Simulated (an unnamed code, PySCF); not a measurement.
Gas-phase reaction R1 → P1, each structure at its B3LYP-D3(BJ)/def2-TZVP stationary point, reached from a drawn start; harmonic modes at that level show minima.
R1, ClH7OSiSn (SMILES Cl.[SiH3][O][SnH3]) (charge 0, multiplicity 1, Z-matrix in Å and degrees):
```
O
Si 1 1.6461
H 2 1.4786 1 107.96
H 2 1.4840 3 109.72 1 120.68
H 2 1.4840 3 109.72 4 118.64
Sn 1 2.0045 2 133.42 3 -179.86
H 6 1.7003 1 104.42 2 119.67
H 6 1.7003 7 114.56 1 -113.58
H 6 1.7076 7 113.66 8 -132.99
H 1 1.7459 2 120.16 3 0.02
Cl 10 1.3140 1 168.48 2 -179.90
```
P1, ClH7OSiSn (SMILES O[SiH3].[Cl][SnH3]) (charge 0, multiplicity 1):
```xyz
11

Cl    -0.58228    -2.50996    -0.02337
Sn    -2.12600    -0.69559    -0.06211
H     -1.49809     0.43232    -1.16773
H     -2.24900    -0.14594     1.53990
H     -3.56748    -1.41900    -0.62298
Si     1.85665     1.03013    -0.11911
O      0.88356     0.17388     0.90671
H      1.65233     2.45205     0.22383
H      1.48308     0.80084    -1.53672
H      3.28469     0.66883     0.05077
H      0.86254    -0.78756     0.81082
```

P less R. No zero-point or thermal terms; no spin–orbit coupling. One arrangement of each flexible species, with no search for the lowest. No counterpoise correction.

Frozen-core correlation throughout. In cc and def2 sets filled d and f shells under p-block atoms count as core.

Programs: unnamed code; PySCF for the D3/D4 terms. No computed number here is a measurement. Elements past Kr take the def2 small-core potentials, without spin–orbit coupling.

```csv
level,reaction energy (kcal/mol)
HF/def2-SVPD,-15.57
BLYP-D3(BJ)/def2-TZVPPD,-11.45
r2SCAN/def2-TZVPPD,-12.54
B3LYP/def2-TZVPPD,-12.50
B3LYP-D3(BJ)/def2-TZVPPD,-12.33
CAM-B3LYP-D3(BJ)/def2-TZVPPD,-11.69
CAM-B3LYP-D4/def2-TZVPPD,-11.65
CCSD/def2-SVPD,-10.71
CCSD(T)/def2-SVPD,(withheld)
```

Problem. Fill in the missing entries.

Solution. 
- CCSD(T)/def2-SVPD, reaction energy (kcal/mol): -10.03
